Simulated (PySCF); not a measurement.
A series of related compounds: SMILES CN(C)[P@@+](C)(N)C1CC1, [C$_{6}$H$_{16}$N$_{2}$P]+; SMILES CN(C)[P@+](C)(N)C[SiH3], [C$_{4}$H$_{16}$N$_{2}$PSi]+; SMILES CN(C)[P@+](C)(N)C(F)=C(F)F, [C$_{5}$H$_{11}$F$_{3}$N$_{2}$P]+; `N([P@+](CC)(C)N)(C)C`, [C$_{5}$H$_{16}$N$_{2}$P]+; `C/C=C\[P@+](C)(N)N(C)C`, [C$_{6}$H$_{16}$N$_{2}$P]+; `CC[P@+](C)(N)N([SiH3])[SiH3]`, [C$_{3}$H$_{16}$N$_{2}$PSi$_{2}$]+; SMILES CC#C[P@+](C)(N)N(C)C, [C$_{6}$H$_{14}$N$_{2}$P]+; SMILES N(C)(C)[P@+](C)(N)CC#N, [C$_{5}$H$_{13}$N$_{3}$P]+; `C=C(C)[P@+](C)(N)N(C)C`, [C$_{6}$H$_{16}$N$_{2}$P]+.

Theory: NMR shieldings at PBE0/pcSseg-1/GIAO, structure optimised with GFN2-xTB, in PySCF 2.14 (isolated molecule, a single conformation, relativity neglected, averaged over atoms made equivalent by symmetry, fast rotation or ring inversion).

References, each an isolated molecule treated in the same way: H3PO4 for ³¹P (318.38 ppm).

How does the ³¹P shift change along the series?

## Answers


```
                    compound                        change  δ (ppm)  HOMO–LUMO gap (eV)
      CN(C)[P@@+](C)(N)C1CC1          C2H5 replaced by cPr     61.9                8.07
     CN(C)[P@+](C)(N)C[SiH3]      C2H5 replaced by CH2SiH3     56.9                8.02
  CN(C)[P@+](C)(N)C(F)=C(F)F       C2H5 replaced by CF=CF2     35.3                6.91
         CC[P@@+](C)(N)N(C)C                          base     56.3                8.14
      C/C=C\[P@+](C)(N)N(C)C     C2H5 replaced by propenyl     42.1                6.27
CC[P@+](C)(N)N([SiH3])[SiH3]     NMe2 replaced by N(SiH3)2     54.4                7.95
        CC#C[P@+](C)(N)N(C)C     C2H5 replaced by propynyl     22.1                6.81
        CN(C)[P@+](C)(N)CC#N        C2H5 replaced by CH2CN     47.6                7.89
      C=C(C)[P@+](C)(N)N(C)C  C2H5 replaced by isopropenyl     46.4                6.45
```

Time and hardware: 9 timed runs behind this (PBE0/pcSseg-1 NMR shielding; inputs of 22 to 25 atoms) needed 40 s to 2.6 min of wall time each (median 75 s), on one thread of various Arm Neoverse and Intel Xeon processors (where recorded). Some hosts were shared, so the times are rough.
